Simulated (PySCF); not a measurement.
A calculated (r2SCAN, PySCF 2.14, cc-pVDZ-X2C, the spin-free X2C one-electron Hamiltonian (Gaussian nucleus)) atom or ion has these occupied shells.

| shell | electrons | orbital energy (eV) | rms radius, mean of both spins (bohr) |
| --- | --- | --- | --- |
| 1s α | 1 | -131438.3 | 0.0141 |
| 1s β | 1 | -131438.2 | 0.0141 |
| 2s α | 1 | -25110.3 | 0.0570 |
| 2s β | 1 | -25110.3 | 0.0570 |
| 2p α | 3 | -20674.9 | 0.0545 |
| 2p β | 3 | -20674.9 | 0.0545 |
| 3s α | 1 | -6464.6 | 0.146 |
| 3s β | 1 | -6463.8 | 0.146 |
| 3p α | 3 | -5238.2 | 0.152 |
| 3p β | 3 | -5237.3 | 0.152 |
| 3d α | 5 | -4166.2 | 0.140 |
| 3d β | 5 | -4165.5 | 0.140 |
| 4s α | 1 | -1705.7 | 0.312 |
| 4s β | 1 | -1705.3 | 0.312 |
| 4p α | 3 | -1301.6 | 0.338 |
| 4p β | 3 | -1301.3 | 0.338 |
| 4d α | 5 | -896.22 | 0.354 |
| 4d β | 5 | -895.87 | 0.354 |
| 4f α | 7 | -492.07 | 0.347 |
| 4f β | 7 | -491.35 | 0.347 |
| 5s α | 1 | -388.08 | 0.639 |
| 5s β | 1 | -385.56 | 0.639 |
| 5p α | 3 | -260.02 | 0.718 |
| 5p β | 3 | -256.57 | 0.718 |
| 5d α | 5 | -124.74 | 0.843 |
| 5d β | 5 | -120.55 | 0.843 |
| 6s α | 1 | -56.336 | 1.42 |
| 6s β | 1 | -52.843 | 1.42 |
| 6p α | 3 | -25.722 | 1.79 |
| 6p β | 3 | -23.388 | 1.79 |
| 5f α | 7 | -4.842 | 1.38 |
| 7s α | 1 | -4.098 | 4.35 |
| 7s β | 1 | -3.814 | 4.35 |
| 5f β | 2 | -2.352 | 1.38 |

(1) Name the element and its charge.

Answers

(1) Bk (berkelium, neutral), in [Rn] 5f9 7s2, one real determinant.
